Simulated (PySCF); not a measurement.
Species: C₄H₁₂OSi₂.
Atom-mapped SMILES: `[CH3:1][CH2:2][Si@@H:3]1[CH2:4][CH2:5][SiH2:6][O:7]1` (hydrogens: H8, H9, H10 on C1; H11, H12 on C2; H13 on Si3; H14, H15 on C4; H16, H17 on C5; H18, H19 on Si6)

Geometry (PBE0-D3(BJ)/def2-SVP, Å), atoms numbered from 1 in this order:
```xyz
19
C4H12OSi2 angstrom
C      2.863    0.046   -0.431
C      1.864    0.069    0.724
Si     0.209   -0.692    0.288
C     -0.744    0.253   -1.057
C     -2.247    0.133   -0.723
Si    -2.381    0.100    1.169
O     -0.882   -0.545    1.564
H      2.494    0.614   -1.301
H      3.062   -0.982   -0.776
H      3.831    0.485   -0.145
H      1.674    1.103    1.059
H      2.268   -0.466    1.600
H      0.387   -2.140   -0.055
H     -0.424    1.309   -0.992
H     -0.516   -0.079   -2.082
H     -2.850    0.926   -1.195
H     -2.645   -0.827   -1.098
H     -2.528    1.461    1.770
H     -3.480   -0.773    1.675
```

Level of theory: core-valence-separated Tamm–Dancoff BHandHLYP/aug-pcX-1 (pcseg-1 on H, def2-SVPD on Si) in PySCF, non-relativistic, gas phase, PBE0-D3(BJ)/def2-SVP geometry. BHandHLYP without relativity tends to put these K edges a few eV too low, so spacings mean more than positions.

The lowest roots of each edge with f over 0.003 (five at most, numbered afresh; weaker and dark ones are left out), with transition dipoles (au) in the frame of the coordinates:

```tsv
root	edge	E (eV)	f	μx	μy	μz
1	C	285.25	0.0112	-0.0029	0.0141	0.0374
2	C	285.28	0.0108	0.0217	0.0224	-0.0240
3	C	285.31	0.0092	-0.0297	-0.0027	-0.0207
4	C	285.37	0.0047	-0.0177	-0.0041	0.0184
5	C	285.69	0.0097	-0.0023	0.0346	0.0134
6	O	532.32	0.0037	-0.0121	0.0059	-0.0101
7	O	533.23	0.0206	0.0214	-0.0232	-0.0242
8	O	533.56	0.0079	0.0055	-0.0204	0.0125
9	O	533.60	0.0195	0.0340	0.0160	0.0090
10	O	534.07	0.0081	0.0026	0.0201	-0.0145
```

Q: Molecules are fixed in this frame and the field points along (1, 1, 0)/√2. What effective strengths 3 f cos²θ do the roots have (θ between field and μ)?

A: root 1 (C2): 0.001, root 2 (C4): 0.020, root 3 (C5): 0.011, root 4 (C1): 0.005, root 5 (C5): 0.011, root 6 (O7): 0.001, root 7 (O7): 0.000, root 8 (O7): 0.004, root 9 (O7): 0.049, root 10 (O7): 0.010. Root 9 is the strongest. Averaged over all orientations cos²θ is 1/3, which gives f back.

One conformer stands for the species.

The PySCF run behind this (19 atoms in its input) took 26 s (wall time) on one thread of Arm Neoverse V2, with a peak memory of 1.1 GiB. The host was shared with other jobs, which can slow a run.
